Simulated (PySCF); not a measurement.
## Calculated properties of B(NMe3)F3, `CN(C)(C)->B(F)(F)F`

B(NMe3)F3, C3H9BF3N.
Cartesian coordinates in Å at the PBE0-D3(BJ)/def2-SVP level; atoms count from 1:
```
atom  x, y, z in Å
B1    -0.0071   -0.0021   -1.5977
N2     0.0001   -0.0002    0.0779
C3     0.6566    1.2337    0.5394
C4    -1.3955   -0.0475    0.5442
C5     0.7399   -1.1847    0.5434
H6     0.6773    1.2685    1.6396
H7     0.1046    2.0941    0.1439
H8     1.6783    1.2580    0.1421
H9    -1.9260    0.8280    0.1523
H10   -1.8676   -0.9531    0.1459
H11   -1.4318   -0.0523    1.6445
H12    0.2491   -2.0823    0.1493
H13    1.7610   -1.1390    0.1475
H14    0.7604   -1.2158    1.6435
F15    1.3157    0.0340   -1.9600
F16   -0.7024    1.1278   -1.9484
F17   -0.6414   -1.1678   -1.9471
```

**PBE0-D3(BJ)/def2-SVP geometry optimisation, gas phase (PySCF)**

| Item | Value |
| --- | --- |
| Point group | C3v |
| Rotational constants A, B, C | 2.487, 1.784, 1.783 GHz |

From CAM-B3LYP/def2-SVPD ground state and vertical TDDFT (core frozen in the response) (PySCF):

| Property | Result |
| --- | --- |
| Dipole moment | 6.01 D |
| HOMO energy | -10.96 eV |
| LUMO energy | 0.92 eV |
| HOMO–LUMO gap | 11.88 eV |
| Lowest singlet excitation | 9.09 eV (136 nm, f = 0.054) |
| Strongest line among the 10 lowest singlet transitions | S5 at 10.28 eV (121 nm, f = 0.174) |
| Lowest triplet excitation (Tamm–Dancoff) | 8.87 eV |
| Static isotropic polarisability | 60.2 au |
| Electronic spatial extent ⟨r²⟩ about the centre of nuclear charge | 873 bohr² |

B3LYP/pcSseg-1 ground state and GIAO shieldings, non-relativistic (PySCF):

| Item | Value |
| --- | --- |
| 13C chemical shifts (computed TMS as zero) by class | 47.2 (C3/C4/C5) ppm |
| 1H chemical shifts (computed TMS as zero) by class | 2.45 (H6/H7/H8/H9/H10/H11/H12/H13/H14) ppm |
| Isotropic shieldings of nuclei other than C and H, by class | 100 (B1), 193 (N2), 350 (F15/F16/F17) ppm |

B3LYP/pcJ-1 indirect spin-spin coupling, non-relativistic, gas phase; spin–dipole term left out for some pairs (PySCF):

| Property | Result |
| --- | --- |
| Largest of the computed one-bond spin–spin couplings (means over like bonds) | 13C–1H +146.9 (C3–H6 and 8 like it), 19F–11B -62.9 (F15–B1 and 2 like it), 15N–11B -13.5 (N2–B1), 15N–13C -5.7 (N2–C3 and 2 like it) Hz |

delta-SCF UKS SCAN, pcX-2 on the ionised atom, pcseg-1 elsewhere, spin-free X2C (PySCF):

| Quantity | Value |
| --- | --- |
| Core binding energies | B1s 199.0 (B1), C1s 292.4 (C3/C4/C5), N1s 407.3 (N2), F1s 691.8 (F15/F16/F17) eV |

Monoisotopic mass (most abundant isotopes): 127.0780 u.

The rotational constants are those of a prolate symmetric top; the small spread among constants that symmetry makes equal is optimisation noise. With B = h/(8π²I), that is 505.379 GHz u Å² over I, the principal moments of inertia are 203.2, 283.3 and 283.4 u Å² (most abundant isotopes); the inertial defect Ic − Ia − Ib is -203.1 u Å² (zero for a rigid planar frame, negative otherwise). No computed singlet falls in the visible range (750 to 380 nm, 1.65 to 3.26 eV); S1 lies 5.83 eV above its blue end. The dipole matches unit charges of opposite sign 1.25 Å apart (1 e·Å = 4.8032 D). The vertical singlet–triplet gap S1 − T1 is 0.22 eV (TDDFT singlet less Tamm–Dancoff triplet; S1: HOMO→LUMO, weight 0.95; T1: HOMO→LUMO, weight 0.89). S1 lies 2.79 eV below the HOMO–LUMO gap; its leading configuration is HOMO→LUMO, weight 0.95. The largest Löwdin shares of the HOMO are 0.34 on N2 and 0.09 on B1.

 NMR classes are plain means over equivalent atoms (diastereotopic ones count apart unless rotation or inversion swaps them), as if these changed places fast; in this geometry the members of some classes differ.

Time and hardware: 5 timed runs behind this (inputs of 17 atoms) took 26 s to 3.9 min of wall time each (median 85 s), on one thread of Arm Neoverse V2. Among them: B3LYP/pcSseg-1 NMR shielding, 26 s; PBE0-D3(BJ)/def2-SVP geometry optimisation, 85 s; TDDFT CAM-B3LYP/def2-SVPD, 2.1 min; B3LYP/pcJ-1 indirect spin-spin coupling, 3.9 min. Each time covers all that its run computed. The hosts were shared, so the times are rough.
